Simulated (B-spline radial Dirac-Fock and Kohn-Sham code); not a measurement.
# EELS cross sections of the Br M1 (3s) edge

System: atomic bromine in the configuration 1s2 2s2 2p6 3s2 3p6 3d10 4s2 4p5. Model: the first Born approximation with generalised oscillator strengths from a Dirac-Hartree-Slater potential (longitudinal and transverse terms; continuum final states only, so no white lines or fine structure). Program: a radial atomic solver. The edge is taken at 257.0 eV (tabulated value).

Edge shape dσ/dE in barn per eV:

| E − edge (eV) | 60 kV, 5 mrad | 100 kV, 50 mrad | 120 kV, 5 mrad |
| --- | --- | --- | --- |
| 1 | 15.0 | 33.1 | 14.6 |
| 3 | 15.1 | 34.0 | 14.7 |
| 6 | 15.1 | 34.7 | 14.7 |
| 10 | 14.9 | 34.9 | 14.6 |
| 15 | 14.6 | 34.8 | 14.4 |
| 20 | 14.2 | 34.6 | 14.1 |
| 30 | 13.2 | 33.9 | 13.3 |
| 40 | 12.2 | 33.0 | 12.4 |
| 50 | 11.1 | 31.8 | 11.4 |
| 65 | 9.60 | 30.0 | 10.1 |
| 80 | 8.36 | 28.3 | 8.90 |
| 100 | 7.02 | 26.1 | 7.64 |
| 125 | 5.70 | 23.4 | 6.36 |
| 150 | 4.63 | 20.7 | 5.31 |
| 200 | 3.11 | 15.9 | 3.73 |
| 250 | 2.14 | 12.2 | 2.69 |
| 300 | 1.51 | 9.49 | 1.98 |

For the first setting the maximum lies 3 eV above the edge. The intensity 300 eV above the edge is 10 % of the maximum.

Values without a named source are computed, but for edge energies of neutral atoms, which are taken from tables.
